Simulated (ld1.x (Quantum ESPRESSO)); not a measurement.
# PBE PAW dataset for curium (Cm), scalar-relativistic all-electron reference.

| Property | Result |
| --- | --- |
| Element | curium (Cm) |
| Generator | ld1.x (Quantum ESPRESSO) 7.5 |
| Type | PAW |
| Functional | PBE |
| Relativity | scalar-relativistic |
| Frozen core | [Xe] 4f14 5d10 |
| Valence charge | 18 |
| Reference configuration | 5f7 6s2 6p6 6d1 7s2 7p0 |
| Partial waves | 6s (bound): rcut 1.95, rcutus 2.25 bohr; 7s (bound): rcut 1.95, rcutus 2.25 bohr; 6p (bound): rcut 2.30, rcutus 3.92 bohr; 7p (bound, empty): rcut 2.30, rcutus 3.92 bohr; 6d (bound): rcut 3.20, rcutus 4.05 bohr; 6d channel at 1.25 Ry: rcut 3.20, rcutus 4.05 bohr; 5f (bound): rcut 0.80, rcutus 1.05 bohr; 5f channel at 0.45 Ry: rcut 0.80, rcutus 1.05 bohr |
| Local potential | all-electron potential smoothed inside 1.70 bohr (lloc = -2) |
| Core correction | a·sin(br)/r model core, default radius (ld1.x builds one for every PAW set, though the input has nlcc=.false.) |
| Augmentation charge | PSQ, inside the norm-conserving radii |

Poles of the logarithmic derivatives, all-electron (AE) and pseudo (PS). s: poles at 0.1, 3.1 (AE) and 0.1, 2.8, 4.7 (PS) Ry. p: poles at 0.9, 4.3 (AE) and 0.9, 3.0 (PS) Ry. d: poles at 0.0, 2.3 (AE) and 0.0, 2.2, 4.7 (PS) Ry. f: poles at -0.5, 1.6, 4.4 (AE) and -0.5, 1.6, 4.4 (PS) Ry. Test radius 4.39 bohr.

- Cutoffs needed: 160 Ry and 260 Ry (the cutoffs (Ry, on a coarse ladder) from which the occupation-weighted sum of valence levels, in a spherical-Bessel basis at the reference potential, stays within 10 and 1 mRy of its value at 400 Ry)
- Ghost test: no extra level below or beside the all-electron valence levels (s, p, d, f tested) (spherical-Bessel basis up to 400 Ry, 20 bohr box)
- Largest excitation error: -131 meV (all-electron minus pseudo) for 5f8 6s2 6p6 6d1 7s0 7p0, out of 7 test configurations
- Lowest eigenvalue of the overlap operator: 0.05 (s channel)
- Density cutoff estimated by the generator: 790 Ry

Time and hardware: the calculation behind this took 3.7 s (wall time) on one thread (processor not recorded).
